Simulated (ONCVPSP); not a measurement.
## What one change does to a pseudopotential (radium (Ra), ONCV)

```json
{
 "Element": "radium (Ra)",
 "Generator": "ONCVPSP 4.0.1",
 "Type": "optimised norm-conserving Vanderbilt (ONCV)",
 "Functional": "PBE",
 "Relativity": "scalar-relativistic",
 "Frozen core": "[Xe] 4f14 5d10",
 "Valence charge": "10",
 "Reference configuration": "6s2 6p6 7s1 (charge +1)",
 "Partial waves": "6s+7s: rc 2.40 bohr, ncon 4, nbas 8, qcut 4.8 1/bohr, 2 projectors; 6p: rc 2.45 bohr, ncon 3, nbas 7, qcut 3.3 1/bohr, 2 projectors, debl 1.1 Ha; d scattering state at 0.05 Ha: rc 2.35 bohr, ncon 4, nbas 7, qcut 4 1/bohr, local",
 "Local potential": "the d channel",
 "Core correction": "none"
}
```

Change: d: rc 1.66.

Cutoffs: the cutoffs (Ha) at which the residual kinetic energy of the hardest occupied pseudo-wave falls to 1 and 0.1 mHa per electron; they do not see the model core or the augmentation charge, which bear on the density cutoff. Errors are all-electron minus pseudo energies relative to the spin-unpolarised reference configuration.

**Question.** How do hardness, ghosts and transferability respond?

**Answer.** The potential gets neither clearly harder nor softer (8.5 Ha and 25 Ha → 8.5 Ha and 25 Ha); a bound ghost appears in p, s, which as a rule spoils a file; of the 4 tests that both files solve, the error grows in 1 and shrinks in 0 by more than 15 % and 0.3 meV (median size 0.9 → 0.9 meV).

```tsv
quantity	base	changed
cutoff, loose	8.5 Ha	8.5 Ha
cutoff, tight	25 Ha	25 Ha
bound ghosts	none	s, p
GHOST(+) flags under 300 eV	none	none
error for 6s2 6p6 7s2, meV [ΔE -5.45 eV]	+1.2	+1.2
error for 6s2 6p6 7s0, meV [ΔE 10.15 eV]	-0.5	-0.5
error for 6s2 6p6 7s1.5, meV [ΔE -3.28 eV]	+0.7	+0.7
error for 6s2 6p6 6d1 7s0, meV [ΔE 1.63 eV]	+7.1	+33
s: phases at 2.44 bohr within 0.05 rad from the reference energy up to (Ha; the scan ends near 5)	to the end of the scan	to the end of the scan
p: phases at 2.48 bohr within 0.05 rad from the reference energy up to (Ha; the scan ends near 5)	1.6	1.7
```

 A true bound ghost makes a file unfit for plane-wave use even where its test errors are small: the radial tests pick states by their node count and pass the ghost by.

Of two timed runs behind this, the shorter took 5 s of wall time and the longer 5.3 s, on one thread (processor not recorded).
